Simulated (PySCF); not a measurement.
Isomers of C2H4BN. All species are isolated molecules in the gas phase. One relaxed conformer stands for each flexible species; it need not be the lowest. Strings in code marks are SMILES.

Level of theory: PySCF 2.14.0 with CAM-B3LYP-D3(BJ)/def2-TZVP. All candidates: neutral, multiplicity 1. Excitations are Tamm–Dancoff values on a coarser integration grid. The basis has no diffuse functions, so Rydberg states are missing or too high.

The LUMO comes out as -0.72 eV. The S1 excitation (TDA) is 2.69 eV and the T1 excitation (TDA) comes out as 2.27 eV.

### Question
Identify which member has these values.
(A) `[H]/B=C/N=C`
(B) `CBC#N`
(C) `BN=C=C`
(D) `CB=C=N`

### Answer
A, `[H]/B=C/N=C`. The others give `CB=C=N`: -1.55 eV, 0.76 eV, 0.15 eV; `CBC#N`: -1.53 eV, 5.06 eV, 4.64 eV; `BN=C=C`: -0.17 eV, 4.64 eV, 3.74 eV
